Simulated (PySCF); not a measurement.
PySCF job for C2H6OSi2, SMILES C1=C[SiH2]O[SiH2]1, PBE/def2-TZVP. The structure is a stationary point at PBE0-D3(BJ)/def2-SVP. This is a generated structure with no PubChem entry under its InChIKey; it may be hypothetical.

```python
import numpy as np
from pyscf import gto, scf, dft, lo
from pyscf.data import radii
from pyscf.prop.polarizability import rks as pol

mol = gto.M(
    atom='''
    C    -0.67467174    0.00000000    1.40055004
    C     0.67467171    0.00000000    1.40055004
    Si    1.41569547   -0.00000000   -0.32820731
    O     0.00000000   -0.00000000   -1.22719968
    Si   -1.41569546   -0.00000000   -0.32820733
    H    -1.24185002    0.00000000    2.34024420
    H     1.24185000    0.00000000    2.34024421
    H     2.23597080   -1.21198068   -0.61992161
    H     2.23597080    1.21198068   -0.61992162
    H    -2.23597080   -1.21198068   -0.61992163
    H    -2.23597080    1.21198068   -0.61992164
    ''',
    basis='def2-TZVP',
    charge=0,
    spin=0,
    symmetry=True,
    max_memory=1600,
    verbose=4,
)
mf = dft.RKS(mol, xc='pbe').density_fit(auxbasis='def2-universal-jkfit')
mf.grids.level = 3
mf.conv_tol = 1e-10
mf.max_cycle = 100
mf.kernel()
mf.analyze()

# [left out here: the lines that compute and print the populations, bond orders and multipoles]
```

Program output:

```
[...]
MO #149 (A1 #53), energy= 2.66754676983582 occ= 0
MO #150 (B1 #48), energy= 2.68367637579568 occ= 0
MO #151 (B2 #27), energy= 2.70173052829842 occ= 0
MO #152 (A2 #24), energy= 2.76590959725707 occ= 0
MO #153 (A1 #54), energy= 2.77080578070579 occ= 0
MO #154 (B2 #28), energy= 2.78230638694402 occ= 0
MO #155 (B1 #49), energy= 2.80680721912416 occ= 0
MO #156 (B2 #29), energy= 2.82039588578228 occ= 0
MO #157 (B2 #30), energy= 2.85421531209609 occ= 0
MO #158 (A1 #55), energy= 2.90460920942435 occ= 0
MO #159 (A1 #56), energy= 2.91847858498715 occ= 0
MO #160 (A1 #57), energy= 3.04056992381888 occ= 0
MO #161 (A2 #25), energy= 3.06574416336518 occ= 0
MO #162 (A2 #26), energy= 3.08655833503262 occ= 0
MO #163 (B2 #31), energy= 3.10066565880097 occ= 0
MO #164 (A1 #58), energy= 3.20913788409374 occ= 0
MO #165 (B1 #50), energy= 3.24256130815114 occ= 0
MO #166 (B1 #51), energy= 3.28631748784975 occ= 0
MO #167 (A2 #27), energy= 3.30311113927837 occ= 0
MO #168 (B1 #52), energy= 3.31370621912057 occ= 0
MO #169 (A1 #59), energy= 3.34499572561482 occ= 0
MO #170 (B2 #32), energy= 3.35772089201923 occ= 0
MO #171 (B1 #53), energy= 3.47729417733136 occ= 0
MO #172 (A2 #28), energy= 3.55392086830261 occ= 0
MO #173 (A1 #60), energy= 3.60303376374243 occ= 0
MO #174 (B1 #54), energy= 3.69750852618779 occ= 0
MO #175 (A1 #61), energy= 3.9567085318179 occ= 0
MO #176 (A2 #29), energy= 4.24047831527183 occ= 0
MO #177 (A1 #62), energy= 4.26758761139048 occ= 0
MO #178 (B1 #55), energy= 4.27359610627924 occ= 0
MO #179 (B1 #56), energy= 4.49667609634238 occ= 0
MO #180 (B1 #57), energy= 4.65313647276022 occ= 0
MO #181 (B2 #33), energy= 5.04147828344768 occ= 0
MO #182 (A1 #63), energy= 5.05756186497373 occ= 0
MO #183 (B1 #58), energy= 5.08737539667753 occ= 0
MO #184 (A2 #30), energy= 5.10195927360637 occ= 0
MO #185 (B2 #34), energy= 5.13797844067211 occ= 0
MO #186 (A1 #64), energy= 5.14717469423492 occ= 0
MO #187 (B1 #59), energy= 5.27839224586854 occ= 0
MO #188 (B2 #35), energy= 6.02736334220427 occ= 0
MO #189 (A2 #31), energy= 6.05719151704636 occ= 0
MO #190 (A1 #65), energy= 6.26165600607876 occ= 0
MO #191 (A1 #66), energy= 6.35850705882265 occ= 0
MO #192 (B2 #36), energy= 6.3661797388145 occ= 0
MO #193 (B1 #60), energy= 6.43752971629226 occ= 0
MO #194 (A1 #67), energy= 6.45782780798343 occ= 0
MO #195 (A2 #32), energy= 6.48953796226959 occ= 0
MO #196 (B1 #61), energy= 6.49660969811265 occ= 0
MO #197 (A1 #68), energy= 6.78482757597826 occ= 0
MO #198 (B1 #62), energy= 6.85227731224538 occ= 0
MO #199 (A1 #69), energy= 11.2098348112606 occ= 0
MO #200 (B1 #63), energy= 11.3664287850537 occ= 0
MO #201 (A1 #70), energy= 21.6683936469331 occ= 0
MO #202 (B1 #64), energy= 22.2498837553305 occ= 0
MO #203 (A1 #71), energy= 43.2426818385327 occ= 0
 ** Mulliken pop on meta-lowdin orthogonal AOs  **
 ** Mulliken pop  **
pop of  0 C 1s            1.99986
pop of  0 C 2s            1.07922
pop of  0 C 3s            0.00277
pop of  0 C 4s            0.00138
pop of  0 C 5s            0.00014
pop of  0 C 2px           1.10020
pop of  0 C 2py           0.96065
pop of  0 C 2pz           1.17108
pop of  0 C 3px           0.00337
pop of  0 C 3py           0.00293
pop of  0 C 3pz           0.00206
pop of  0 C 4px           0.00107
pop of  0 C 4py           0.00040
pop of  0 C 4pz           0.00046
pop of  0 C 3dxy          0.00071
pop of  0 C 3dyz          0.00033
pop of  0 C 3dz^2         0.00181
pop of  0 C 3dxz          0.00102
pop of  0 C 3dx2-y2       0.00191
pop of  0 C 4dxy          0.00021
pop of  0 C 4dyz          0.00018
pop of  0 C 4dz^2         0.00046
pop of  0 C 4dxz          0.00058
pop of  0 C 4dx2-y2       0.00016
pop of  0 C 4f-3          0.00011
pop of  0 C 4f-2          0.00003
pop of  0 C 4f-1          0.00019
pop of  0 C 4f+0          0.00023
pop of  0 C 4f+1          0.00097
pop of  0 C 4f+2          0.00039
pop of  0 C 4f+3          0.00046
pop of  1 C 1s            1.99986
pop of  1 C 2s            1.07922
pop of  1 C 3s            0.00277
pop of  1 C 4s            0.00138
pop of  1 C 5s            0.00014
pop of  1 C 2px           1.10020
pop of  1 C 2py           0.96065
pop of  1 C 2pz           1.17108
pop of  1 C 3px           0.00337
pop of  1 C 3py           0.00293
pop of  1 C 3pz           0.00206
pop of  1 C 4px           0.00107
pop of  1 C 4py           0.00040
pop of  1 C 4pz           0.00046
pop of  1 C 3dxy          0.00071
pop of  1 C 3dyz          0.00033
pop of  1 C 3dz^2         0.00181
pop of  1 C 3dxz          0.00102
pop of  1 C 3dx2-y2       0.00191
pop of  1 C 4dxy          0.00021
pop of  1 C 4dyz          0.00018
pop of  1 C 4dz^2         0.00046
pop of  1 C 4dxz          0.00058
pop of  1 C 4dx2-y2       0.00016
pop of  1 C 4f-3          0.00011
pop of  1 C 4f-2          0.00003
pop of  1 C 4f-1          0.00019
pop of  1 C 4f+0          0.00023
pop of  1 C 4f+1          0.00097
pop of  1 C 4f+2          0.00039
pop of  1 C 4f+3          0.00046
pop of  2 Si 1s           1.99998
pop of  2 Si 2s           1.99957
pop of  2 Si 3s           1.02167
pop of  2 Si 4s           0.00437
pop of  2 Si 5s           0.00034
pop of  2 Si 2px          1.99978
pop of  2 Si 2py          1.99979
pop of  2 Si 2pz          1.99979
pop of  2 Si 3px          0.60701
pop of  2 Si 3py          0.86820
pop of  2 Si 3pz          0.60769
pop of  2 Si 4px          0.00848
pop of  2 Si 4py          0.00928
pop of  2 Si 4pz          0.00915
pop of  2 Si 5px          0.00105
pop of  2 Si 5py          0.00070
pop of  2 Si 5pz          0.00150
pop of  2 Si 6px          0.00016
pop of  2 Si 6py          0.00008
pop of  2 Si 6pz          0.00014
pop of  2 Si 3dxy         0.01721
pop of  2 Si 3dyz         0.00716
pop of  2 Si 3dz^2        0.00997
pop of  2 Si 3dxz         0.00511
pop of  2 Si 3dx2-y2      0.00649
pop of  2 Si 4dxy         0.00321
pop of  2 Si 4dyz         0.00067
pop of  2 Si 4dz^2        0.00272
pop of  2 Si 4dxz         0.00253
pop of  2 Si 4dx2-y2      0.00051
pop of  2 Si 4f-3         0.00081
pop of  2 Si 4f-2         0.00023
pop of  2 Si 4f-1         0.00035
pop of  2 Si 4f+0         0.00048
pop of  2 Si 4f+1         0.00054
pop of  2 Si 4f+2         0.00008
pop of  2 Si 4f+3         0.00099
pop of  3 O 1s            1.99993
pop of  3 O 2s            1.65372
pop of  3 O 3s            0.00097
pop of  3 O 4s            0.00093
pop of  3 O 5s            0.00009
pop of  3 O 2px           1.52332
pop of  3 O 2py           1.81411
pop of  3 O 2pz           1.76400
pop of  3 O 3px           0.00110
pop of  3 O 3py           0.00542
pop of  3 O 3pz           0.00429
pop of  3 O 4px           0.00143
pop of  3 O 4py           0.00041
pop of  3 O 4pz           0.00096
pop of  3 O 3dxy          0.00000
pop of  3 O 3dyz          0.00291
pop of  3 O 3dz^2         0.00306
pop of  3 O 3dxz          0.00383
pop of  3 O 3dx2-y2       0.00141
pop of  3 O 4dxy          0.00004
pop of  3 O 4dyz          0.00047
pop of  3 O 4dz^2         0.00042
pop of  3 O 4dxz          0.00050
pop of  3 O 4dx2-y2       0.00026
pop of  3 O 4f-3          0.00023
pop of  3 O 4f-2          0.00000
pop of  3 O 4f-1          0.00001
pop of  3 O 4f+0          0.00006
pop of  3 O 4f+1          0.00002
pop of  3 O 4f+2          0.00033
pop of  3 O 4f+3          0.00027
pop of  4 Si 1s           1.99998
pop of  4 Si 2s           1.99957
pop of  4 Si 3s           1.02167
pop of  4 Si 4s           0.00437
pop of  4 Si 5s           0.00034
pop of  4 Si 2px          1.99978
pop of  4 Si 2py          1.99979
pop of  4 Si 2pz          1.99979
pop of  4 Si 3px          0.60701
pop of  4 Si 3py          0.86820
pop of  4 Si 3pz          0.60769
pop of  4 Si 4px          0.00848
pop of  4 Si 4py          0.00928
pop of  4 Si 4pz          0.00915
pop of  4 Si 5px          0.00105
pop of  4 Si 5py          0.00070
pop of  4 Si 5pz          0.00150
pop of  4 Si 6px          0.00016
pop of  4 Si 6py          0.00008
pop of  4 Si 6pz          0.00014
pop of  4 Si 3dxy         0.01721
pop of  4 Si 3dyz         0.00716
pop of  4 Si 3dz^2        0.00997
pop of  4 Si 3dxz         0.00511
pop of  4 Si 3dx2-y2      0.00649
pop of  4 Si 4dxy         0.00321
pop of  4 Si 4dyz         0.00067
pop of  4 Si 4dz^2        0.00272
pop of  4 Si 4dxz         0.00253
pop of  4 Si 4dx2-y2      0.00051
pop of  4 Si 4f-3         0.00081
pop of  4 Si 4f-2         0.00023
pop of  4 Si 4f-1         0.00035
pop of  4 Si 4f+0         0.00048
pop of  4 Si 4f+1         0.00054
pop of  4 Si 4f+2         0.00008
pop of  4 Si 4f+3         0.00099
pop of  5 H 1s            0.86394
pop of  5 H 2s            0.00456
pop of  5 H 3s            0.00271
pop of  5 H 2px           0.00022
pop of  5 H 2py           0.00014
pop of  5 H 2pz           0.00054
pop of  6 H 1s            0.86394
pop of  6 H 2s            0.00456
pop of  6 H 3s            0.00271
pop of  6 H 2px           0.00022
pop of  6 H 2py           0.00014
pop of  6 H 2pz           0.00054
pop of  7 H 1s            1.09230
pop of  7 H 2s            0.00358
pop of  7 H 3s            0.00116
pop of  7 H 2px           0.00107
pop of  7 H 2py           0.00277
pop of  7 H 2pz           0.00036
pop of  8 H 1s            1.09230
pop of  8 H 2s            0.00358
pop of  8 H 3s            0.00116
pop of  8 H 2px           0.00107
pop of  8 H 2py           0.00277
pop of  8 H 2pz           0.00036
pop of  9 H 1s            1.09230
pop of  9 H 2s            0.00358
pop of  9 H 3s            0.00116
pop of  9 H 2px           0.00107
pop of  9 H 2py           0.00277
pop of  9 H 2pz           0.00036
pop of  10 H 1s           1.09230
pop of  10 H 2s           0.00358
pop of  10 H 3s           0.00116
pop of  10 H 2px          0.00107
pop of  10 H 2py          0.00277
pop of  10 H 2pz          0.00036
 [note: PySCF takes these on meta-Lowdin orbitals]
 ** Mulliken atomic charges  **
charge of    0C =     -0.33536
charge of    1C =     -0.33536
charge of    2Si =      0.80219
charge of    3O =     -0.78450
charge of    4Si =      0.80219
charge of    5H =      0.12789
charge of    6H =      0.12789
charge of    7H =     -0.10124
charge of    8H =     -0.10124
charge of    9H =     -0.10124
charge of   10H =     -0.10124
Dipole moment(X, Y, Z, Debye):  0.00000,  0.00000,  1.54598
Mulliken charges [-0.2089 -0.2089  0.3564 -0.3797  0.3564  0.1129  0.1129 -0.0353 -0.0353
 -0.0353 -0.0353] spin [0. 0. 0. 0. 0. 0. 0. 0. 0. 0. 0.]
lowdin charges [-0.269  -0.269   0.1988  0.0029  0.1988  0.1333  0.1333 -0.0323 -0.0323
 -0.0323 -0.0323] spin [0. 0. 0. 0. 0. 0. 0. 0. 0. 0. 0.]
meta_lowdin charges [-0.3354 -0.3354  0.8022 -0.7845  0.8022  0.1279  0.1279 -0.1012 -0.1012
 -0.1012 -0.1012] spin [0. 0. 0. 0. 0. 0. 0. 0. 0. 0. 0.]
IAO charges [-0.4162 -0.4162  0.95   -0.8513  0.95    0.157   0.157  -0.1326 -0.1326
 -0.1326 -0.1326] spin [0. 0. 0. 0. 0. 0. 0. 0. 0. 0. 0.]
bond order C1-C2: Mayer 1.895, Wiberg (Lowdin) 2.083
bond order C1-Si3: Mayer 0.074, Wiberg (Lowdin) 0.292
bond order C2-Si3: Mayer 0.983, Wiberg (Lowdin) 1.096
bond order Si3-O4: Mayer 1.142, Wiberg (Lowdin) 1.512
bond order C1-Si5: Mayer 0.983, Wiberg (Lowdin) 1.096
bond order C2-Si5: Mayer 0.074, Wiberg (Lowdin) 0.292
bond order Si3-Si5: Mayer 0.074, Wiberg (Lowdin) 0.262
bond order O4-Si5: Mayer 1.142, Wiberg (Lowdin) 1.512
bond order C1-H6: Mayer 0.916, Wiberg (Lowdin) 0.851
bond order C2-H6: Mayer 0.006, Wiberg (Lowdin) 0.112
bond order C1-H7: Mayer 0.006, Wiberg (Lowdin) 0.112
bond order C2-H7: Mayer 0.916, Wiberg (Lowdin) 0.851
bond order Si3-H8: Mayer 0.920, Wiberg (Lowdin) 0.926
bond order Si3-H9: Mayer 0.920, Wiberg (Lowdin) 0.926
bond order Si5-H10: Mayer 0.920, Wiberg (Lowdin) 0.926
bond order Si5-H11: Mayer 0.920, Wiberg (Lowdin) 0.926
dipole / D [0.    0.    1.546] traceless quadrupole (Buckingham) / D A [[ 2.6222 -0.      0.    ]
 [-0.     -3.1226  0.    ]
 [ 0.      0.      0.5004]]
ESP charges [-0.2488 -0.2488  0.4401 -0.3645  0.4401  0.1452  0.1452 -0.0771 -0.0771
 -0.0771 -0.0771]
Isotropic polarizability 74.4733956735
Polarizability anisotropy 29.3284623143
```

Self-consistency was reached.
